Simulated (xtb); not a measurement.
xtb input (GFN2-xTB):

```bash
xtb mol.xyz --gfn 2 --sp --chrg 0 --uhf 1
```
mol.xyz:
```
17

C     -1.77098308     0.09004013    -0.78796614
C     -2.55384296     1.16295614    -0.12192845
C     -0.64747542    -0.59184269    -0.09342834
C      0.63303875     0.28189759     0.01194858
C      1.73174015    -0.41112706     0.75229994
C      2.90857842    -0.74599962     0.23848246
H     -1.87238224    -0.03788482    -1.85926018
H     -2.75297261     0.91923662     0.92665860
H     -2.02058549     2.12672153    -0.11774376
H     -3.50941683     1.33881895    -0.61941965
H     -0.94992121    -0.86679922     0.92471422
H     -0.38337642    -1.51903009    -0.60757615
H      0.96980176     0.55371445    -0.99130844
H      0.37295972     1.21255318     0.52666900
H      1.51579726    -0.66969310     1.78665322
H      3.16400013    -0.51199835    -0.78922441
H      3.65976065    -1.26118596     0.82338925
```

Output:

```
           -------------------------------------------------
          |                Calculation Setup                |
           -------------------------------------------------

           -------------------------------------------------
          |                 G F N 2 - x T B                 |
           -------------------------------------------------

        Reference                      10.1021/acs.jctc.8b01176
      * Hamiltonian:
        H0-scaling (s, p, d)           1.850000    2.230000    2.230000
        zeta-weighting                 0.500000
      * Dispersion:
        s8                             2.700000
        a1                             0.520000
        a2                             5.000000
        s9                             5.000000
      * Repulsion:
        kExp                           1.500000    1.000000
        rExp                           1.000000
      * Coulomb:
        alpha                          2.000000
        third order                    shell-resolved
        anisotropic                    true
        a3                             3.000000
        a5                             4.000000
        cn-shift                       1.200000
        cn-exp                         4.000000
        max-rad                        5.000000

          ...................................................
          :                      SETUP                      :
          :.................................................:
          :  # basis functions                  35          :
          :  # atomic orbitals                  35          :
          :  # shells                           23          :
          :  # electrons                        35          :
          :  max. iterations                   250          :
          :  Hamiltonian                  GFN2-xTB          :
          :  restarted?                      false          :
          :  GBSA solvation                  false          :
          :  PC potential                    false          :
          :  electronic temp.          300.0000000     K    :
          :  accuracy                    1.0000000          :
          :  -> integral cutoff          0.2500000E+02      :
          :  -> integral neglect         0.1000000E-07      :
          :  -> SCF convergence          0.1000000E-05 Eh   :
          :  -> wf. convergence          0.1000000E-03 e    :
          :  Broyden damping             0.4000000          :
          :  net charge                          0          :
          :  unpaired electrons                  1          :
          ...................................................

 iter      E             dE          RMSdq      gap      omega  full diag
   1    -18.6042625 -0.186043E+02  0.336E+00    2.85       0.0  T
   2    -18.6380983 -0.338358E-01  0.193E+00    2.67       1.0  T
   3    -18.6353269  0.277137E-02  0.946E-01    2.54       1.0  T
   4    -18.6377438 -0.241691E-02  0.530E-01    2.55       1.0  T
   5    -18.6406525 -0.290868E-02  0.604E-02    2.55       1.0  T
   6    -18.6406555 -0.305412E-05  0.329E-02    2.56       1.0  T
   7    -18.6406563 -0.783753E-06  0.461E-03    2.56       5.3  T
   8    -18.6406565 -0.174079E-06  0.125E-03    2.56      19.4  T
   9    -18.6406565 -0.150981E-08  0.346E-04    2.56      70.1  T
  10    -18.6406565 -0.236291E-09  0.124E-04    2.56     195.9  T

   *** convergence criteria satisfied after 10 iterations ***

         #    Occupation            Energy/Eh            Energy/eV
      -------------------------------------------------------------
         1        2.0000           -0.6217818             -16.9195
       ...           ...                  ...                  ...
        12        2.0000           -0.4621584             -12.5760
        13        2.0000           -0.4512837             -12.2801
        14        2.0000           -0.4355995             -11.8533
        15        2.0000           -0.4255793             -11.5806
        16        2.0000           -0.4223627             -11.4931
        17        2.0000           -0.3980489             -10.8315
        18        1.0000           -0.2944957              -8.0136 (HOMO)
        19                         -0.2003965              -5.4531 (LUMO)
        20                          0.0885126               2.4086
        21                          0.1156406               3.1467
        22                          0.1173284               3.1927
        23                          0.1310831               3.5670
       ...                                ...                  ...
        35                          0.6044662              16.4484
      -------------------------------------------------------------
                  HL-Gap            0.0940992 Eh            2.5606 eV
             Fermi-level           -0.2968592 Eh           -8.0780 eV

 SCC (total)                   0 d,  0 h,  0 min,  0.007 sec
 SCC setup                      ...        0 min,  0.000 sec (  1.678%)
 Dispersion                     ...        0 min,  0.000 sec (  1.239%)
 classical contributions        ...        0 min,  0.000 sec (  0.414%)
 integral evaluation            ...        0 min,  0.001 sec ( 14.263%)
 iterations                     ...        0 min,  0.003 sec ( 47.568%)
 molecular gradient             ...        0 min,  0.002 sec ( 33.075%)
 printout                       ...        0 min,  0.000 sec (  1.564%)

         :::::::::::::::::::::::::::::::::::::::::::::::::::::
         ::                     SUMMARY                     ::
         :::::::::::::::::::::::::::::::::::::::::::::::::::::
         :: total energy             -18.342570740308 Eh    ::
         :: gradient norm              0.014976373854 Eh/a0 ::
         :: HOMO-LUMO gap              2.560570622850 eV    ::
         ::.................................................::
         :: SCC energy               -18.640662511882 Eh    ::
         :: -> isotropic ES            0.003506703450 Eh    ::
         :: -> anisotropic ES          0.005615481594 Eh    ::
         :: -> anisotropic XC          0.014405847808 Eh    ::
         :: -> dispersion             -0.009266930616 Eh    ::
         :: repulsion energy           0.298091771574 Eh    ::
         :: add. restraining           0.000000000000 Eh    ::
         :: total charge               0.000000000000 e     ::
         :::::::::::::::::::::::::::::::::::::::::::::::::::::

           -------------------------------------------------
          |                Property Printout                |
           -------------------------------------------------

    * Orbital Energies and Occupations

         #    Occupation            Energy/Eh            Energy/eV
      -------------------------------------------------------------
         1        2.0000           -0.6217818             -16.9195
       ...           ...                  ...                  ...
         6        2.0000           -0.5392562             -14.6739
         7        2.0000           -0.5143458             -13.9961
         8        2.0000           -0.4979422             -13.5497
         9        2.0000           -0.4900489             -13.3349
        10        2.0000           -0.4782064             -13.0127
        11        2.0000           -0.4719324             -12.8419
        12        2.0000           -0.4621584             -12.5760
        13        2.0000           -0.4512837             -12.2801
        14        2.0000           -0.4355995             -11.8533
        15        2.0000           -0.4255793             -11.5806
        16        2.0000           -0.4223627             -11.4931
        17        2.0000           -0.3980489             -10.8315
        18        1.0000           -0.2944957              -8.0136 (HOMO)
        19                         -0.2003965              -5.4531 (LUMO)
        20                          0.0885126               2.4086
        21                          0.1156406               3.1467
        22                          0.1173284               3.1927
        23                          0.1310831               3.5670
        24                          0.1462730               3.9803
        25                          0.1666089               4.5337
        26                          0.1798515               4.8940
        27                          0.1957485               5.3266
        28                          0.1991167               5.4182
        29                          0.2071008               5.6355
       ...                                ...                  ...
        35                          0.6044662              16.4484
      -------------------------------------------------------------
                  HL-Gap            0.0940992 Eh            2.5606 eV
             Fermi-level           -0.2968592 Eh           -8.0780 eV

     #   Z          covCN         q      C6AA      α(0)
     1   6 C        2.883    -0.070    29.735     8.940
     2   6 C        3.750    -0.094    22.366     6.745
     3   6 C        3.801    -0.049    21.453     6.595
     4   6 C        3.803    -0.053    21.529     6.606
     5   6 C        2.885    -0.028    28.701     8.783
     6   6 C        2.835    -0.095    30.368     9.031
     7   1 H        0.925     0.021     2.717     2.577
     8   1 H        0.924     0.041     2.438     2.442
     9   1 H        0.923     0.045     2.380     2.412
    10   1 H        0.924     0.038     2.475     2.460
    11   1 H        0.924     0.038     2.477     2.461
    12   1 H        0.924     0.034     2.535     2.490
    13   1 H        0.924     0.036     2.499     2.472
    14   1 H        0.924     0.040     2.450     2.448
    15   1 H        0.925     0.029     2.601     2.522
    16   1 H        0.925     0.034     2.531     2.488
    17   1 H        0.925     0.033     2.541     2.493

 Mol. C6AA /au·bohr⁶  :       2274.502644
 Mol. C8AA /au·bohr⁸  :      49894.459183
 Mol. α(0) /au        :         73.964372

Wiberg/Mayer (AO) data.
largest (>0.10) Wiberg bond orders for each atom

 ---------------------------------------------------------------------------
     #   Z sym  total        # sym  WBO       # sym  WBO       # sym  WBO
 ---------------------------------------------------------------------------
     1   6 C    3.306 --     2 C    1.086     3 C    1.077     7 H    0.977
     2   6 C    3.997 --     1 C    1.086    10 H    0.979     8 H    0.973
                             9 H    0.940
     3   6 C    3.996 --     1 C    1.077    12 H    0.974    11 H    0.963
                             4 C    0.935
     4   6 C    3.993 --     5 C    1.032    13 H    0.977    14 H    0.963
                             3 C    0.935
     5   6 C    3.990 --     6 C    1.964     4 C    1.032    15 H    0.967
     6   6 C    3.989 --     5 C    1.964    17 H    0.977    16 H    0.976
     7   1 H    1.000 --     1 C    0.977
     8   1 H    0.998 --     2 C    0.973
     9   1 H    0.994 --     2 C    0.940
    10   1 H    0.998 --     2 C    0.979
    11   1 H    0.998 --     3 C    0.963
    12   1 H    0.999 --     3 C    0.974
    13   1 H    0.999 --     4 C    0.977
    14   1 H    0.998 --     4 C    0.963
    15   1 H    0.999 --     5 C    0.967
    16   1 H    0.999 --     6 C    0.976
    17   1 H    0.998 --     6 C    0.977
 ---------------------------------------------------------------------------

Topologies differ in total number of bonds
Writing topology from bond orders to xtbtopo.mol

molecular dipole:
                 x           y           z       tot (Debye)
 q only:       -0.121       0.132       0.091
   full:       -0.096       0.194       0.102       0.607
molecular quadrupole (traceless):
                xx          xy          yy          xz          yz          zz
Note: The following floating-point exceptions are signalling: IEEE_UNDERFLOW_FLAG IEEE_DENORMAL
normal termination of xtb
 q only:       -0.401      -0.728       0.380      -0.686      -0.080       0.022
  q+dip:       -1.061      -2.272      -0.693      -1.335      -0.535       1.754
   full:       -1.044      -1.499       0.094      -1.011      -0.342       0.951

           -------------------------------------------------
          | TOTAL ENERGY              -18.342570740308 Eh   |
          | GRADIENT NORM               0.014976373854 Eh/α |
          | HOMO-LUMO GAP               2.560570622850 eV   |
           -------------------------------------------------

------------------------------------------------------------------------
------------------------------------------------------------------------
 total:
 SCF:
```
